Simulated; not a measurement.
The gradient vanishes at this geometry of GeI2 (point group C2v).

```xyz
3

Ge     0.0000     0.0000    -1.0624
I      1.9609     0.0000     0.5312
I     -1.9609     0.0000     0.5312
```
Charge 0, spin multiplicity 1.

### Question
A frequency calculation with frozen-core MP2/def2-TZVP with def2 ECPs, restricted follows. What does it show?

### Answer
Minimum. Modes (cm⁻¹): 78, 245, 246.
